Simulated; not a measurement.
Reactions of `CS[SiH2]O[SiH3]`.

Calculated with an electronic-structure code (gas phase, PBE0-D4/def2-TZVP geometries, no zero-point term in ΔE). CCSD(T)/CBS adds triple-zeta CCSD(T) − MP2 to the extrapolated MP2 energy (def2 sets, frozen cores). This one scheme is used for every species. Scalar relativity is left out up to krypton. Each species was taken in one conformer, which may not be the lowest.

(1) Order these by ΔE at CCSD(T)/CBS, lowest first. (Estimate.)
A. `CS[SiH2]O[SiH3]` + `C[S][AlH2]` → `[AlH2][SiH2]O[SiH3]` + `CSSC`
B. `CS[SiH2]O[SiH3]` + `NC1C[SiH2]1` → `CNC1C[SiH2]1` + `[SiH3]O[SiH2]S`
C. `CS[SiH2]O[SiH3]` + `CC[Si]O[SiH3]` → `CC[SiH2]SC` + `[SiH3]O[Si]O[SiH3]`
D. `CS[SiH2]O[SiH3]` + H–F → `F[SiH2]O[SiH3]` + CH₃SH
E. `CS[SiH2]O[SiH3]` + `NCN` → `NCN[SiH3]` + `CS[SiH2]O`
F. `CS[SiH2]O[SiH3]` + `O=C[CH2][ZnH]` → `O=C[SiH2]O[SiH3]` + `CS[CH2][ZnH]`

Largest T1 diagnostic: 0.016, for `O=C[CH2][ZnH]`.

## Answers

(1) D (-0.84 eV), C (-0.60 eV), B (+0.14 eV), E (+0.62 eV), F (+1.44 eV), A (+2.17 eV).

Wall times of runs on species here: PBE0-D4/def2-TZVP vibrational analysis (13 runs), 1.2 s to 9.3 min each. They ran on 2 to 4 threads of various AMD EPYC, Arm Neoverse and Intel Xeon processors (where recorded). Some shared hosts; development build.
